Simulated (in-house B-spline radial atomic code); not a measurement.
# Removing one electron from the copernicium ion Cn¹⁰⁶⁺

Closed shell [He] 2s2 (2p1/2)2. Computed with a B-spline radial code for spherical atoms: Koopmans values of Dirac-Hartree-Fock plus a diagonal self-energy, in second order or with its direct term screened (direct RPA, with the hole-particle interaction, or full time-dependent Hartree-Fock), linearised in energy; no-pair Dirac-Coulomb Hamiltonian, finite nucleus. Shifts add to the Koopmans value (the ΔSCF shift is orbital relaxation alone); the final value takes TDHF screening with Breit and QED.

The shells are closed in jj coupling only; the real ground state mixes other jj configurations.

The configuration is carried over from the isoelectronic series.

Command:
```bash
python run_mb.py task.json out
```
Settings (nuclear radius in fm, box in bohr, cutoff in hartree; a minus after a letter marks j = l - 1/2):
```
basis_form          2
Z                   112
core_configuration  [He] 2s2 2p-2
rms_radius          6.07159
mass_number         285
speed_of_light      137.036
box_radius          1.514
lmax                7
intervals           54
virtual_cutoff      50176.0
```

Run time, properties included: 1.8 s on 1 thread of Intel(R) Xeon(R) 6975P-C, with other jobs on the host.

Energies in eV:

| subshell | Koopmans | ΔSCF shift | second order | direct RPA | hole-particle | TDHF | Breit + QED | final |
| --- | --- | --- | --- | --- | --- | --- | --- | --- |
| 2p1/2 | 52706.86 | -3.266 | ? | ? | ? | ? | ? | ? |
| 2s1/2 | 53184.01 | -1.897 | -0.780 | -0.734 | -0.791 | -0.794 | -211.315 | 52971.90 |

(1) What does the self-energy do to 2p1/2?

## Answers

(1) It shifts the removal energy by -0.630 eV in second order, -0.511 with direct RPA, -0.622 with the hole-particle term and -0.635 with TDHF screening (quasi-particle weight 1.000); Breit and QED add -237.407 eV. The final value is 52468.82 eV.
